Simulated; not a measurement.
Reactions of CH5BClFOSi, SMILES `OB([SiH3])C(F)Cl`.

Computed with an electronic-structure code on PBE0-D4/def2-TZVP structures; ΔE is electronic, products minus reactants. CCSD(T)/CBS adds triple-zeta CCSD(T) − MP2 to the extrapolated MP2 energy (def2 sets, frozen cores). This one scheme is used for every species. Functionals use def2-TZVPP. Elements past krypton have def2 core potentials. For Ga, I outer-core shells are correlated without core-valence functions, which leaves a few kJ/mol of doubt a bond. Scalar relativity is left out up to krypton. Each species was taken in one conformer, which may not be the lowest.

```
                                                                reaction  CCSD(T)/CBS(def2) (kJ/mol)
           `OB([SiH3])C(F)Cl` + `C=C=C=O` → `O=C=C=C[SiH3]` + `OBC(F)Cl`                         -31
           `OB([SiH3])C(F)Cl` + `N[SiH3]` → `OB([SiH3])N[SiH3]` + `FCCl`                        -120
                     `OB([SiH3])C(F)Cl` + `BO` → `BO[SiH3]` + `OBC(F)Cl`                           ?
`OB([SiH3])C(F)Cl` + `[OH][GaH][SH]` → `[SiH3][O][GaH][SH]` + `OBC(F)Cl`                        -134
           `OB([SiH3])C(F)Cl` + `FC(F)F` → `FC(Cl)C(F)(F)F` + `OB[SiH3]`                           ?
       `OB([SiH3])C(F)Cl` + `N=C(O)CO` → `OC/C(O)=N\[SiH3]` + `OBC(F)Cl`                         -79
   `OB([SiH3])C(F)Cl` + `N[SiH](N)Cl` → `N[SiH](Cl)N[SiH3]` + `OBC(F)Cl`                           ?
                 `OB([SiH3])C(F)Cl` + `FCI` → `OB([SiH3])CI` + `FC(F)Cl`                         -70
                       `OB([SiH3])C(F)Cl` + NH₃ → `N[SiH3]` + `OBC(F)Cl`                         -72
```

(1) Fill in the missing values. (Estimate.)

Largest T1 diagnostic: 0.018, for `C=C=C=O`.

## Answers

(1) The calculation gave: `OB([SiH3])C(F)Cl` + `BO` → `BO[SiH3]` + `OBC(F)Cl`: -111.9 kJ/mol; `OB([SiH3])C(F)Cl` + `FC(F)F` → `FC(Cl)C(F)(F)F` + `OB[SiH3]`: +41.4 kJ/mol; `OB([SiH3])C(F)Cl` + `N[SiH](N)Cl` → `N[SiH](Cl)N[SiH3]` + `OBC(F)Cl`: -85.1 kJ/mol.

Wall times of runs on species here (4 to 13 atoms): PBE0-D4/def2-TZVPP single point (22 runs), 0.46 to 7 s each on 2 to 4 threads, plus one NVIDIA H100 GPU for one of the runs; PBE0-D4/def2-TZVP vibrational analysis (16 runs), 7.5 s to 3 min each on 2 to 4 threads, plus one NVIDIA H100 GPU for one of the runs. They ran on various AMD EPYC, Arm Neoverse and Intel Xeon processors (where recorded). Some hosts and some GPUs were shared with other jobs. The program was a development build.
